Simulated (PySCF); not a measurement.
fac-W(CNMe)3(CO)3, C9H9N3O3W (singlet state).
Cartesian coordinates in Å at the PBE0-D3(BJ)/def2-SVP level; atoms count from 1:
```xyz
25
C9H9N3O3W angstrom
W     -0.771   -0.766   -0.771
C     -0.779   -0.771    1.342
N     -0.800   -0.793    2.518
C     -0.856   -0.866    3.914
H     -0.621   -1.886    4.257
H     -1.862   -0.602    4.275
H     -0.132   -0.171    4.369
C     -0.755   -0.762   -2.811
O     -0.743   -0.761   -3.963
C      1.341   -0.768   -0.767
N      2.517   -0.790   -0.786
C      3.913   -0.862   -0.857
H      4.265   -0.548   -1.853
H      4.256   -1.894   -0.678
H      4.376   -0.207   -0.103
C     -2.811   -0.763   -0.773
O     -3.964   -0.762   -0.774
C     -0.775    1.347   -0.772
N     -0.798    2.523   -0.787
C     -0.880    3.918   -0.854
H     -1.908    4.255   -0.644
H     -0.598    4.274   -1.858
H     -0.205    4.384   -0.119
C     -0.764   -2.806   -0.767
O     -0.756   -3.958   -0.768
```

The calculation used PBE0-D3(BJ)/def2-SVP geometry optimisation, gas phase, def2 core potentials past Kr (PySCF 2.14.0).

Problem. Which atoms are bound to W1, and at what distances?

Solution. 6 atoms: C24 2.040 Å, C16 2.040 Å, C8 2.040 Å, C10 2.112 Å, C2 2.112 Å, C18 2.113 Å. The nearest atom not counted as bound is O25, at 3.19 Å (others tie with it).

Problem. List the angles at W1.

Solution. 
| angle | degrees | distance of the outer atoms (Å) |
| --- | --- | --- |
| C10–W1–C16 | 180.0 | 4.15 |
| C18–W1–C24 | 179.9 | 4.15 |
| C2–W1–C8 | 179.7 | 4.15 |
| C8–W1–C16 | 90.4 | 2.90 |
| C16–W1–C24 | 90.3 | 2.89 |
| C8–W1–C24 | 90.2 | 2.89 |
| C10–W1–C18 | 90.2 | 2.99 |
| C2–W1–C18 | 90.2 | 2.99 |
| C2–W1–C10 | 90.1 | 2.99 |
| C2–W1–C16 | 89.9 | 2.93 |
| C8–W1–C18 | 89.9 | 2.93 |
| C16–W1–C18 | 89.8 | 2.93 |
| C2–W1–C24 | 89.8 | 2.93 |
| C10–W1–C24 | 89.7 | 2.93 |
| C8–W1–C10 | 89.6 | 2.93 |

Problem. What is the shape at W1?

Solution. Octahedral: the three widest angles are 180.0°, 179.9° and 179.7°, the others run from 89.6° to 90.4°. The W–C distances aren't all alike: 2.040 to 2.113 Å.

Problem. What are the other bond lengths?

Solution. C2–N3, C10–N11, C18–N19 1.176 Å; N3–C4, N11–C12, N19–C20 1.400 Å; C8–O9, C16–O17, C24–O25 1.152 Å. (A selection.)

Problem. Give some angles away from the centre.

Solution. W1–C2–N3 178.7°, C2–N3–C4 177.7°, W1–C8–O9 179.9°.

Point group: near C3v, missed by 0.15 Å at most; the miss may be what the optimiser left on a soft mode (Cs holds within 0.08 Å). Charge 0, singlet. PBE0-D3(BJ)/def2-SVP frequencies: not computed here.

The run took 6.0 min wall, 14 min CPU on Intel Xeon Platinum 8488C, 2 threads, no GPU, shared host with 96 logical CPUs at a one-minute load of 48, and the process peaked at 2.4 GiB of memory. This is the geometry optimisation.
